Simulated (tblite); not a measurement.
Record of a relaxation.

Compound: C6H7NOSi.
Atom-mapped SMILES: `[N:1]#[C:2]/[CH:3]=[C:4]1\[CH2:5][CH:6]=[CH:7][SiH2:8][O:9]1` (hydrogens: H10 on C3; H11, H12 on C5; H13 on C6; H14 on C7; H15, H16 on Si8)

Computed with GFN2-xTB (tblite), gas phase: L-BFGS steps from a force-field or distance-geometry start until the largest atomic force falls under 0.01 eV/Å. 9 of its 100 geometries are shown.

Step 0: E = -682.5125 eV, largest atomic force 4.351 eV/Å
```
atom  x, y, z in Å  |  force x, y, z in eV/Å
N1      3.877   -0.736    0.405   -3.268   2.871   0.099
C2      2.982    0.044    0.441    2.264  -1.627   0.157
C3      1.899    0.983    0.529    0.641  -0.693  -0.238
C4      0.670    0.638    0.073    0.303   2.293   1.184
C5      0.514   -0.709   -0.451    1.279  -1.490  -1.105
C6     -0.794   -1.339   -0.442   -1.272  -1.565  -0.185
C7     -1.953   -0.747   -0.210    0.075  -0.004  -0.109
Si8    -1.966    1.049    0.136    0.085   1.853   0.475
O9     -0.319    1.589    0.189   -0.980  -1.990  -0.438
H10     2.071    1.967    0.945    0.196  -0.193  -0.064
H11     0.923   -0.726   -1.512   -0.385  -0.015   0.774
H12     1.219   -1.378    0.118   -0.433   0.449  -0.448
H13    -0.850   -2.424   -0.627    0.523   0.385  -0.033
H14    -2.867   -1.306   -0.216   -0.145  -0.166  -0.011
H15    -2.776    1.835   -0.833    0.629  -0.151   0.075
H16    -2.637    1.267    1.443    0.487   0.044  -0.133
```

Step 12: E = -683.0801 eV, largest atomic force 0.280 eV/Å
```
atom  x, y, z in Å  |  force x, y, z in eV/Å
N1      3.825   -0.624    0.419    0.242  -0.104  -0.010
C2      2.959    0.127    0.465   -0.163   0.217   0.068
C3      1.880    1.019    0.541   -0.026  -0.036  -0.053
C4      0.660    0.629    0.118    0.020  -0.142  -0.009
C5      0.522   -0.761   -0.463   -0.174  -0.095  -0.034
C6     -0.838   -1.392   -0.451   -0.115  -0.048   0.021
C7     -1.993   -0.773   -0.221   -0.014   0.055   0.053
Si8    -1.999    1.059    0.165    0.106   0.002   0.006
O9     -0.393    1.448    0.181    0.155  -0.098   0.013
H10     2.092    1.997    0.946   -0.131   0.014  -0.009
H11     0.868   -0.736   -1.509   -0.045   0.055   0.094
H12     1.214   -1.437    0.058   -0.080   0.168  -0.061
H13    -0.810   -2.457   -0.663   -0.025   0.052  -0.009
H14    -2.920   -1.333   -0.226    0.157  -0.038  -0.049
H15    -2.579    1.895   -0.883    0.067  -0.016   0.027
H16    -2.494    1.346    1.512    0.026   0.014  -0.049
```

Step 25: E = -683.1138 eV, largest atomic force 0.110 eV/Å
```
atom  x, y, z in Å  |  force x, y, z in eV/Å
N1      3.934   -0.510    0.455   -0.068   0.087   0.001
C2      3.010    0.174    0.490    0.033   0.011   0.031
C3      1.877    0.995    0.548   -0.020  -0.022  -0.046
C4      0.670    0.573    0.122   -0.024  -0.013   0.048
C5      0.495   -0.798   -0.477    0.021   0.030  -0.010
C6     -0.872   -1.411   -0.446    0.004   0.028   0.001
C7     -2.008   -0.766   -0.208   -0.020  -0.025   0.033
Si8    -1.977    1.063    0.174    0.050   0.020  -0.006
O9     -0.368    1.405    0.205    0.024   0.055   0.013
H10     1.995    1.995    0.942    0.049  -0.095   0.003
H11     0.801   -0.736   -1.530    0.014  -0.009  -0.041
H12     1.210   -1.471    0.004   -0.010  -0.031  -0.015
H13    -0.871   -2.471   -0.680    0.005   0.007   0.027
H14    -2.935   -1.317   -0.224   -0.042  -0.060  -0.014
H15    -2.497    1.902   -0.899   -0.013   0.011   0.005
H16    -2.472    1.384    1.512   -0.003   0.005  -0.031
```

Step 37: E = -683.1180 eV, largest atomic force 0.027 eV/Å
```
atom  x, y, z in Å  |  force x, y, z in eV/Å
N1      3.979   -0.459    0.469    0.001  -0.014  -0.010
C2      3.026    0.182    0.496   -0.006   0.006   0.003
C3      1.877    0.978    0.550   -0.009  -0.003   0.009
C4      0.670    0.561    0.125   -0.008   0.000  -0.011
C5      0.487   -0.801   -0.490   -0.003  -0.016  -0.003
C6     -0.881   -1.411   -0.445   -0.011  -0.002   0.000
C7     -2.018   -0.768   -0.203   -0.003   0.010   0.010
Si8    -1.973    1.066    0.168   -0.007   0.007  -0.005
O9     -0.363    1.400    0.214   -0.005   0.008   0.009
H10     1.999    1.970    0.960   -0.001   0.004   0.012
H11     0.783   -0.733   -1.546   -0.005   0.012  -0.004
H12     1.201   -1.486   -0.022    0.026  -0.003  -0.007
H13    -0.882   -2.474   -0.666    0.012  -0.003   0.008
H14    -2.943   -1.325   -0.213    0.006   0.005   0.007
H15    -2.490    1.908   -0.906    0.010  -0.010   0.000
H16    -2.479    1.399    1.498    0.003  -0.001  -0.016
```

Step 50: E = -683.1272 eV, largest atomic force 0.097 eV/Å
```
atom  x, y, z in Å  |  force x, y, z in eV/Å
N1      3.986   -0.455    0.385    0.051  -0.069   0.024
C2      3.019    0.152    0.510   -0.057   0.077   0.006
C3      1.861    0.925    0.645   -0.012  -0.023   0.003
C4      0.665    0.548    0.156    0.007   0.030  -0.092
C5      0.480   -0.764   -0.560   -0.009  -0.008   0.034
C6     -0.858   -1.426   -0.383    0.008   0.032  -0.064
C7     -1.998   -0.780   -0.158   -0.026  -0.028  -0.016
Si8    -1.970    1.076    0.097    0.051  -0.044   0.030
O9     -0.365    1.388    0.270    0.023  -0.001   0.036
H10     1.968    1.876    1.150    0.017  -0.026  -0.033
H11     0.633   -0.593   -1.636   -0.041   0.030   0.060
H12     1.274   -1.442   -0.240    0.025  -0.029  -0.011
H13    -0.842   -2.506   -0.500    0.023   0.082   0.009
H14    -2.912   -1.348   -0.077   -0.009  -0.014   0.021
H15    -2.409    1.873   -1.044    0.003  -0.031  -0.036
H16    -2.539    1.483    1.375   -0.053   0.022   0.028
```

Step 62: E = -683.1452 eV, largest atomic force 0.093 eV/Å
```
atom  x, y, z in Å  |  force x, y, z in eV/Å
N1      3.950   -0.545    0.346   -0.041   0.028   0.031
C2      3.002    0.081    0.518   -0.015   0.009  -0.008
C3      1.857    0.861    0.723   -0.004  -0.008   0.033
C4      0.659    0.556    0.191    0.006   0.014   0.028
C5      0.448   -0.665   -0.660   -0.018   0.023   0.013
C6     -0.812   -1.409   -0.317   -0.008  -0.049  -0.062
C7     -1.973   -0.812   -0.066    0.033  -0.002  -0.031
Si8    -1.962    1.059    0.035    0.036   0.006   0.015
O9     -0.383    1.358    0.410    0.026   0.045   0.025
H10     1.970    1.742    1.338    0.037   0.007  -0.029
H11     0.384   -0.329   -1.702   -0.043  -0.002  -0.020
H12     1.319   -1.316   -0.580   -0.005  -0.006   0.012
H13    -0.712   -2.485   -0.312   -0.037  -0.083  -0.022
H14    -2.851   -1.408    0.137    0.046  -0.001   0.045
H15    -2.240    1.698   -1.249   -0.016   0.013  -0.023
H16    -2.662    1.624    1.178    0.004   0.005  -0.007
```

Step 74: E = -683.1492 eV, largest atomic force 0.020 eV/Å
```
atom  x, y, z in Å  |  force x, y, z in eV/Å
N1      3.946   -0.554    0.370    0.004  -0.008   0.009
C2      2.998    0.075    0.526   -0.006   0.004  -0.003
C3      1.857    0.861    0.724   -0.003  -0.002   0.003
C4      0.656    0.557    0.199   -0.001  -0.005  -0.006
C5      0.441   -0.658   -0.664   -0.002  -0.002  -0.009
C6     -0.811   -1.418   -0.327    0.001  -0.003   0.000
C7     -1.966   -0.818   -0.056    0.003   0.001   0.006
Si8    -1.956    1.054    0.036   -0.004   0.020  -0.001
O9     -0.382    1.363    0.424    0.006   0.002  -0.008
H10     1.985    1.751    1.323   -0.007   0.003   0.002
H11     0.360   -0.307   -1.701    0.006   0.001  -0.003
H12     1.318   -1.303   -0.599   -0.003  -0.003  -0.004
H13    -0.719   -2.496   -0.339    0.012  -0.004  -0.002
H14    -2.838   -1.412    0.169   -0.003  -0.009   0.002
H15    -2.229    1.679   -1.259   -0.002  -0.003   0.001
H16    -2.667    1.633    1.163   -0.002   0.007   0.012
```

Step 87: E = -683.1501 eV, largest atomic force 0.025 eV/Å
```
atom  x, y, z in Å  |  force x, y, z in eV/Å
N1      3.933   -0.577    0.409    0.004  -0.004   0.006
C2      2.989    0.064    0.545   -0.003   0.010  -0.002
C3      1.852    0.860    0.721   -0.002  -0.002   0.002
C4      0.657    0.563    0.180    0.002   0.001  -0.005
C5      0.444   -0.652   -0.682   -0.005   0.000   0.000
C6     -0.805   -1.413   -0.336    0.007  -0.003   0.024
C7     -1.956   -0.818   -0.041   -0.002   0.001  -0.006
Si8    -1.959    1.056    0.044    0.004   0.004  -0.005
O9     -0.379    1.375    0.395    0.004   0.005  -0.006
H10     1.974    1.750    1.322    0.003  -0.005   0.001
H11     0.363   -0.307   -1.721   -0.014   0.008   0.005
H12     1.322   -1.296   -0.617   -0.006  -0.007   0.000
H13    -0.711   -2.492   -0.351    0.007   0.000  -0.008
H14    -2.821   -1.418    0.196   -0.002   0.003  -0.003
H15    -2.259    1.667   -1.251   -0.006   0.002  -0.005
H16    -2.654    1.646    1.176    0.008  -0.013   0.002
```

Step 99: E = -683.1507 eV, largest atomic force 0.009 eV/Å
```
atom  x, y, z in Å  |  force x, y, z in eV/Å
N1      3.926   -0.592    0.434   -0.005   0.002   0.006
C2      2.984    0.054    0.560    0.006  -0.003  -0.003
C3      1.849    0.856    0.726   -0.002  -0.008   0.001
C4      0.660    0.568    0.168   -0.003   0.006   0.002
C5      0.443   -0.645   -0.696    0.003   0.002   0.006
C6     -0.798   -1.412   -0.331   -0.005   0.003   0.001
C7     -1.949   -0.818   -0.032    0.001   0.004  -0.001
Si8    -1.956    1.056    0.039    0.001  -0.009  -0.002
O9     -0.374    1.387    0.370   -0.006  -0.001   0.002
H10     1.970    1.741    1.333    0.001   0.001  -0.007
H11     0.339   -0.293   -1.730    0.002   0.000  -0.005
H12     1.324   -1.285   -0.647    0.003   0.002  -0.005
H13    -0.697   -2.490   -0.343   -0.001  -0.003   0.005
H14    -2.811   -1.420    0.215    0.004   0.004  -0.001
H15    -2.277    1.657   -1.256    0.002   0.003   0.003
H16    -2.640    1.644    1.179    0.000  -0.003   0.001
```

**Question.** Summarise the path.

**Answer.** The energy falls by 61.57 kJ/mol from step 0 to step 99; nine tenths of that is first reached at step 13. It rises by more than 0.2 meV at steps 1 and 61. The largest force goes from 4.351 to 0.009 eV/Å. Among the bonds Si8–O9 changes most, from 1.735 to 1.650 Å; the atoms move by 0.410 Å rms after alignment.

The cost below is that of the whole relaxation. On Arm Neoverse N1, one thread, no GPU, shared host with 64 logical CPUs at a one-minute load of 52, this took 1.3 s.
